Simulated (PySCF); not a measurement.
## Lr⁸⁸⁺: ionisation energy

Lr⁸⁸⁺ [Ne] 3s2 3p3 (4S) → Lr⁸⁹⁺ [Ne] 3s2 3p2 (3P), as a difference of total energies. Computed with PySCF 2.14 in an uncontracted even-tempered set (16 s from 36 bohr⁻², ratio 2.5; 13 p from 46 bohr⁻², ratio 2.5; 4 d from 170 bohr⁻², ratio 2.7; 4 f from 260 bohr⁻², ratio 2.7), with scalar relativity by spin-free X2C-1e. Correlated levels: outer shells: 1s2 frozen; virtual orbitals above 40 to 60 times the deepest correlated orbital energy dropped. The calculations carry no spin-orbit coupling.

```
                method  ionisation energy (eV)
                   UHF                 13838.9
    MP2 (outer shells)                 13839.9
SCS-MP2 (outer shells)                 13839.6
   CCSD (outer shells)                 13839.9
CCSD(T) (outer shells)                 13839.9
```

Spin-orbit coupling is strong in these open shells (close to jj coupling). The scalar numbers leave it out and a first-order estimate fails, so it can dominate the gap to the real levels.

The ground level that NIST lists for one species does not belong to the high-spin term computed here, so part of any gap is the choice of state.

Breit and QED terms and the two-electron picture change are absent.

For comparison: 13300 ± 300 eV (theoretical estimate listed by NIST; NIST Atomic Spectra Database, ionization energies).
